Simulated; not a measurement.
Results of a calculation; reference values are marked as such.
Md31+, configuration [Xe] 4f14 5d2.

Code: a radial shooting solver on a logarithmic mesh with Libxc functionals. Model: scalar-relativistic Kohn-Sham, PBEsol, spin-polarised, spherical densities, finite nucleus; open shells are filled with parallel spins first (spin-orbit coupling, left out, can overturn this in heavy ions); Fermi nuclear charge, rms radius 5.89 fm (estimated from 0.836 A^(1/3) + 0.57 fm).

Energy parts (Ry):
| part | energy |
|---|---|
| total | -70375.3980 |
| kinetic | 86642.7839 |
| electron-nucleus | -176846.6148 |
| Hartree | 20857.5267 |
| exchange-correlation | -1029.0939 |

Orbitals (lengths in bohr, moments of r in powers of bohr; r(90%) holds 90 % of the orbital's charge):
| orbital | occ. | eigenvalue (Ry) | <r^4> | r(90%) | <1/r> |
|---|---|---|---|---|---|
| 1s up | 1 | -10811.08 | 1.172e-07 | 0.0221 | 146.7 |
| 1s down | 1 | -10811.08 | 1.172e-07 | 0.0221 | 146.7 |
| 2s up | 1 | -2152.736 | 0.00001525 | 0.0778 | 34.65 |
| 2s down | 1 | -2152.680 | 0.00001525 | 0.0778 | 34.65 |
| 2p up | 3 | -1736.226 | 0.00001546 | 0.0779 | 27.27 |
| 2p down | 3 | -1736.176 | 0.00001546 | 0.0779 | 27.27 |
| 3s up | 1 | -608.7055 | 0.0005345 | 0.188 | 12.65 |
| 3s down | 1 | -608.6781 | 0.0005345 | 0.188 | 12.65 |
| 3p up | 3 | -495.3945 | 0.0006899 | 0.201 | 10.61 |
| 3p down | 3 | -495.3654 | 0.0006899 | 0.201 | 10.61 |
| 3d up | 5 | -411.0980 | 0.0005394 | 0.190 | 9.725 |
| 3d down | 5 | -411.0541 | 0.0005394 | 0.190 | 9.725 |
| 4s up | 1 | -210.2923 | 0.01010 | 0.390 | 5.580 |
| 4s down | 1 | -210.2408 | 0.01010 | 0.390 | 5.579 |
| 4p up | 3 | -173.1119 | 0.01462 | 0.429 | 4.783 |
| 4p down | 3 | -173.0622 | 0.01460 | 0.429 | 4.783 |
| 4d up | 5 | -140.8088 | 0.01748 | 0.451 | 4.326 |
| 4d down | 5 | -140.7492 | 0.01744 | 0.450 | 4.327 |
| 4f up | 7 | -108.6227 | 0.01644 | 0.446 | 4.003 |
| 4f down | 7 | -108.5618 | 0.01637 | 0.446 | 4.005 |
| 5s up | 1 | -94.46812 | 0.1317 | 0.738 | 2.732 |
| 5s down | 1 | -94.21254 | 0.1311 | 0.737 | 2.739 |
| 5p up | 3 | -81.18647 | 0.1943 | 0.814 | 2.396 |
| 5p down | 3 | -80.89042 | 0.1940 | 0.813 | 2.399 |
| 5d up | 2 | -68.50935 | 0.2695 | 0.886 | 2.154 |
| 5d down | 0 | -68.20075 | 0.2697 | 0.886 | 2.156 |
| 6s up | 0 | -53.69734 | 1.033 | 1.23 | 1.598 |
| 6s down | 0 | -53.49781 | 1.039 | 1.23 | 1.592 |
| 6p up | 0 | -47.70042 | 1.467 | 1.34 | 1.436 |
| 6p down | 0 | -47.53164 | 1.475 | 1.34 | 1.433 |

The highest occupied level is 5d up at -932.12 eV. The spin density at the nucleus is -119.8 e/bohr^3 (1s -4.0, 2s -27.9, 3s 4.0, 4s 18.5, 5s -110.4). Summed over all electrons, <r^2> = 7.365 bohr^2, which gives a Langevin (diamagnetic) susceptibility term of -5.83 x 10^-6 cm^3/mol. For comparison, the ionisation energy in NIST's Atomic Spectra Database is 958 eV (theoretical). In exact Kohn-Sham theory the highest level is minus the ionisation energy, but local and semilocal functionals leave it too shallow, through self-interaction and a potential that decays too fast; potentials with the right tail come closer. Spin moment in Bohr magnetons: 2. The electron density at the nucleus is 1.494e+07 e/bohr^3 (large components only).

The calculation behind this took 0.27 s of wall time on one thread (processor not recorded).
